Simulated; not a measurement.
The berkelium ion Bk57+, configuration [Kr] 4d2 5s2 (not the ground configuration).

All-electron calculation, scalar-relativistic Kohn-Sham, LDA (Slater exchange, Perdew-Wang correlation), spin-unpolarised, spherical densities, finite nucleus; Fermi nuclear charge, rms radius 5.82 fm (estimated from 0.836 A^(1/3) + 0.57 fm). Program: a radial shooting solver on a logarithmic mesh with Libxc functionals.

Energy parts (eV):
part                       energy
total                  -800784.07
kinetic                 977046.89
electron-nucleus      -1914517.50
Hartree                 146713.82
exchange-correlation    -10027.28

Orbitals (lengths in bohr, moments of r in powers of bohr; <r^-3> diverges for s and p1/2):
orbital,occ.,eigenvalue (eV),<r^4>,<r^-3>
1s,2,-135210.1,1.474e-07,-
2s,2,-28435.77,0.00001956,-
2p,6,-23783.06,0.00001877,59720
3s,2,-9599.211,0.0006541,-
3p,6,-8311.420,0.0007934,15270
3d,10,-7313.881,0.0005980,1620
4s,2,-4463.400,0.009522,-
4p,6,-3991.811,0.01208,5236
4d,2,-3595.865,0.01234,550.3
4f,0,-3261.545,0.008722,139.6
5s,2,-2555.376,0.07712,-
5p,0,-2340.898,0.09679,2328
6s,0,-1655.048,0.4108,-

The highest occupied level is 5s at -2555.4 eV. The configuration is held as typed, so some empty levels lie below it. The electron density at the nucleus is 1.055e+07 e/bohr^3 (large components only). The density falls to 0.001 e/bohr^3 at r = 1.00 bohr. Summed over all electrons, <r^2> = 1.777 bohr^2, which gives a Langevin (diamagnetic) susceptibility term of -1.41 x 10^-6 cm^3/mol.

The calculation behind this needed 0.09 s of wall time on one thread (processor not recorded).
